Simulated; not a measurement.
`[CH3][AlH][CH](F)S` + `O=C[S][GaH2]` → `[CH3][AlH][S][GaH2]` + `O=CC(F)S`  (formal exchange of groups at the Al–C bond)

Calculated with an electronic-structure code (gas phase, PBE0-D4/def2-TZVP geometries, no zero-point term in ΔE). CCSD(T)/CBS adds triple-zeta CCSD(T) − MP2 to the extrapolated MP2 energy (def2 sets, frozen cores). DFT in def2-TZVPP. B3LYP here is the variant with VWN-RPA as its local correlation; programs differ in this. HSE06 is defined as in plane-wave codes. For Ga outer-core shells are correlated without core-valence functions, which leaves a few kJ/mol of doubt a bond. Scalar relativity is left out up to krypton. One conformer a species, not always the lowest. Close contacts that the SMILES don't draw, and that count in the energies: S···Al 2.59 Å in `[CH3][AlH][CH](F)S`.

| level | ΔE (kJ/mol) | difference from CCSD(T)/CBS |
| --- | --- | --- |
| LDA (SPW92) | -85.9 | 26.6 |
| PBE-D4 | -84.7 | 27.8 |
| BLYP-D4 | -87.2 | 25.3 |
| B97M-V | -104.3 | 8.2 |
| PBE0-D4 | -101.4 | 11.1 |
| B3LYP-D4 | -101.1 | 11.4 |
| r2SCANh-D4 | -99.9 | 12.6 |
| HSE06-D4 | -100.9 | 11.6 |
| BHLYP-D4 | -120.1 | -7.6 |
| CAM-B3LYP-D4 | -111.4 | 1.1 |
| ωB97X-V | -112.8 | -0.3 |
| ωB97M-V | -109.2 | 3.3 |
| B2PLYP | -107.7 | 4.8 |
| PBE-QIDH | -113.6 | -1.1 |
| PBE | -85.6 | 26.9 |
| revPBE | -85.2 | 27.3 |
| BLYP | -89.4 | 23.1 |
| r2SCAN | -95.2 | 17.3 |
| PBE0 | -102.3 | 10.2 |
| B3LYP | -102.7 | 9.8 |
| r2SCANh | -100.2 | 12.3 |
| r2SCAN0 | -107.3 | 5.2 |
| HSE06 | -101.7 | 10.8 |
| CAM-B3LYP | -112.3 | 0.2 |
| LC-ωPBE | -114.3 | -1.8 |
| RPA@PBE/def2-TZVPP | -108.3 | 4.2 |
| HF/def2-SVP | -156.5 | -44.0 |
| MP2/def2-SVP | -126.9 | -14.4 |
| CCSD/def2-SVP | -131.5 | -19.0 |
| HF/def2-TZVPP | -144.5 | -32.0 |
| MP2/def2-TZVPP | -114.0 | -1.5 |
| SCS-MP2/def2-TZVPP | -117.1 | -4.6 |
| CCSD/def2-TZVPP | -121.2 | -8.7 |
| CCSD(T)/def2-TZVPP | -114.2 | -1.7 |
| HF/def2-QZVPP | -143.0 | -30.5 |
| MP2/def2-QZVPP | -112.6 | -0.1 |
| SCS-MP2/def2-QZVPP | -116.1 | -3.6 |
| HF/CBS(def2) | -142.8 | -30.3 |
| MP2/CBS(def2) | -112.4 | 0.1 |
| CCSD/CBS(def2) | -119.5 | -7.0 |
| CCSD(T)/CBS | -112.5 | 0 |

Largest T1 diagnostic among the species: 0.016.

From BLYP to BHLYP (50 % exact exchange), in def2-TZVPP and without D4, ΔE moves by −31.3 kJ/mol. At CCSD(T), def2-SVP lies −12.8 kJ/mol from the extrapolated value and def2-TZVPP −1.7 kJ/mol.

CCSD(T)/CBS has its own doubt, a few kJ/mol and more with outer-core shells, so smaller differences from it don't rank the levels.

Wall times of runs on species here (7 to 11 atoms): BLYP-D4/def2-TZVPP single point (4 runs), 1.4 to 2.6 s each; PBE0-D4/def2-TZVPP single point (4 runs), 2.4 to 4.2 s each; CCSD(T)/def2-SVP single point (4 runs), 3.5 to 5.5 s each; wB97X-V/def2-TZVPP single point (4 runs), 5.5 to 11 s each; MP2/def2-QZVPP single point (4 runs), 13 to 25 s each; PBE0-D4/def2-TZVP vibrational analysis (4 runs), 94 s to 2.7 min each. They ran on 2 to 4 threads of AMD EPYC 9R14 or Arm Neoverse V1. The hosts were shared, and the program was a development build.
